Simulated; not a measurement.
Isolated molecules relaxed with PBE0-D4/def2-TZVP; ΔE leaves out vibrations. CCSD(T)/CBS adds triple-zeta CCSD(T) − MP2 to the extrapolated MP2 energy (def2 sets, frozen cores). DFT in def2-TZVPP. For Ge, Se outer-core shells are correlated without core-valence functions, which leaves a few kJ/mol of doubt a bond. Scalar relativity is left out up to krypton. Each species was taken in one conformer, which may not be the lowest.

`OC[B](Cl)[GeH3]` + `[SiH3][SeH]` → `[SiH3][Se][GeH3]` + `OCBCl`  (cleavage of the Ge–B bond)

Q: Is it downhill or uphill in electronic energy at CCSD(T)/CBS, and by how much? (Best estimate.)

A: the program gave: Downhill: ΔE = -17.7 kcal/mol.

Q: What do these levels give: PBE-D4, r2SCAN-D4, ωB97X-V, ωB97M-V, HF/def2-QZVPP, MP2/def2-QZVPP? (An estimate is asked.)

A: Computed: PBE-D4 -17.0, r2SCAN-D4 -17.9, ωB97X-V -17.7, ωB97M-V -18.1, HF/def2-QZVPP -21.1, MP2/def2-QZVPP -19.5 kcal/mol.

Largest T1 diagnostic among the species: 0.012.

From PBE to PBE0 (25 % exact exchange), in def2-TZVPP and without D4, ΔE moves by −1.1 kcal/mol. In def2-TZVPP, CCSD(T) changes the Hartree–Fock value by +3.6 kcal/mol (the triples alone add +0.1 kcal/mol) and MP2 changes it by +1.7 kcal/mol.

Wall-clock times of runs on species here (6 to 11 atoms): PBE-D4/def2-TZVPP single point (4 runs), 1.1 to 3.4 s each; PBE0-D4/def2-TZVP vibrational analysis (3 runs), 33 to 99 s each. They ran on 2 to 4 threads of Arm Neoverse V1 or Intel Xeon Platinum 8581C (where recorded). Some hosts were shared, so the times are rough. The program was a development build.
